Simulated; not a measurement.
Program: an electronic-structure code.

The input (input.yaml):

```yaml
crystal:
  periodic: [false, false, false]
  atoms:
    - { symbol: Ge, position_ang: [0.0, 0.0, 0.0] }
    - { symbol: Ge, position_ang: [1.4273, 0.0, 2.1732] }
    - { symbol: H, position_ang: [0.0314, -0.4318, 2.6906] }
    - { symbol: H, position_ang: [2.4991, -0.9929, 2.6906] }
    - { symbol: H, position_ang: [1.7512, 1.4247, 2.6906] }
    - { symbol: H, position_ang: [1.7485, 0.0, 0.0731] }
    - { symbol: H, position_ang: [-0.73, 1.2648, -0.5162] }
    - { symbol: H, position_ang: [0.15, 0.1, 0.0] }
basis:
  gaussian: { orbitals: def2-SVPD }
hamiltonian:
  xc: lda
neb:
  order_check: false
  images: 7
  f_tol: 0.03
  max_iterations: 8
  final_atoms:
    - { symbol: Ge, position_ang: [0.0, 0.0, 0.0] }
    - { symbol: Ge, position_ang: [1.4273, 0.0, 2.1732] }
    - { symbol: H, position_ang: [0.0314, -0.4318, 2.6906] }
    - { symbol: H, position_ang: [2.4991, -0.9929, 2.6906] }
    - { symbol: H, position_ang: [1.7512, 1.4247, 2.6906] }
    - { symbol: H, position_ang: [1.7485, 0.0, 0.0731] }
    - { symbol: H, position_ang: [-0.73, 1.2648, -0.5162] }
    - { symbol: H, position_ang: [-0.73, -1.2648, -0.5162] }
  initial_path: idpp
```

Launched with:

```bash
$ dft run input.yaml --threads 4 --pin off --max-ram 5120MiB --backend cpu --events-out ev --progress --plain --runs-dir out
```

Q: What happens when this is run, and what is wrong with the input?

A: The last atom was typed 0.18 Å from the first. The program accepted the input, but its numbers aren't properties of this system. The run ended unconverged.

```
WARN: NEB end point (image 0): max|allowed force component| = 7.611e3 eV/Å (the criterion of neb.relax_end_points is 1.000e-2). That is over neb.f_tol: it is no minimum, so the barrier can be far off. Relax it first
WARN: NEB end point (image 8): max|allowed force component| = 2.370e0 eV/Å (the criterion of neb.relax_end_points is 1.000e-2). That is over neb.f_tol: it is no minimum, so the barrier can be far off. Relax it first
NEB iter   1: max|band force component| = 9.934e2 eV/Å  barrier→ = 0.0000 eV  barrier← = 864.3085 eV  Δτ_max = 0.2000 Å  (418 SCF iters)
NEB iter   2: max|band force component| = 3.904e2 eV/Å  barrier→ = 0.0000 eV  barrier← = 864.3085 eV  Δτ_max = 0.2000 Å  (296 SCF iters)
NEB iter   3: max|band force component| = 2.271e2 eV/Å  barrier→ = 0.0000 eV  barrier← = 864.3085 eV  Δτ_max = 0.2000 Å  (240 SCF iters)
NEB iter   4: max|band force component| = 1.037e2 eV/Å  barrier→ = 0.0000 eV  barrier← = 864.3085 eV  Δτ_max = 0.2000 Å  (220 SCF iters)
NEB iter   5: max|band force component| = 4.084e1 eV/Å  barrier→ = 0.0000 eV  barrier← = 864.3085 eV  Δτ_max = 0.2000 Å  (209 SCF iters)
NEB iter   6: max|band force component| = 1.696e1 eV/Å  barrier→ = 0.0000 eV  barrier← = 864.3085 eV  Δτ_max = 0.2000 Å  (208 SCF iters)
NEB iter   7: max|band force component| = 3.342e1 eV/Å  barrier→ = 0.0000 eV  barrier← = 864.3085 eV  Δτ_max = 0.1036 Å  (208 SCF iters)
NEB iter   8: max|band force component| = 3.182e1 eV/Å  barrier→ = 0.0000 eV  barrier← = 864.3085 eV  Δτ_max = 0.0506 Å  (197 SCF iters)
Error: NEB band did not converge after 8 iterations: max|band force component| = 3.18e1 eV/Å (threshold 3.0e-2); raise `neb.max_iterations` in a new run, which can start from the last band evaluated (`neb.initial_path`, with `crystal.atoms` and `neb.final_atoms` set to its first and last images), …
```

Timing: the LDA/def2-SVPD path search behind this (8 atoms in its input) lasted 54 s of wall time on 4 threads of Arm Neoverse V1, with a peak memory of 0.26 GiB. The host was shared, and the program was a development build.
